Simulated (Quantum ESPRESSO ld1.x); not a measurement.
Q: The mean radii <r> (bohr) of the occupied orbitals of an atom or ion are listed with their occupations. Method: non-relativistic Kohn-Sham, LDA (Slater exchange, Perdew-Zunger correlation), spin-unpolarised, spherical densities, point nucleus; computed with ld1.x of Quantum ESPRESSO 7.5.

orbital  occ.      <r>
1s          2  0.01512
2s          2  0.06307
2p          6  0.05312
3s          2   0.1560
3p          6   0.1476
3d         10   0.1274
4s          2   0.3282
4p          6   0.3261
4d         10   0.3193
4f         14   0.3004
5s          2   0.6613
5p          6   0.6842
5d         10   0.7450
6s          2    1.482
6p          6    1.650
5f         11   0.9885

Name the element and its charge.

A: Z = 100, fermium, charge +3: Fm3+ in [Rn] 5f11. The 1s radius gives Z: for a bare nucleus <r> = 1.5/Z, 0.015 bohr for Z = 100, and screening makes it slightly larger (0.01512 here). The occupations add up to 97, and the charge is Z minus that.

Run time: the run behind this needed 0.67 s of wall time on one thread (processor not recorded).
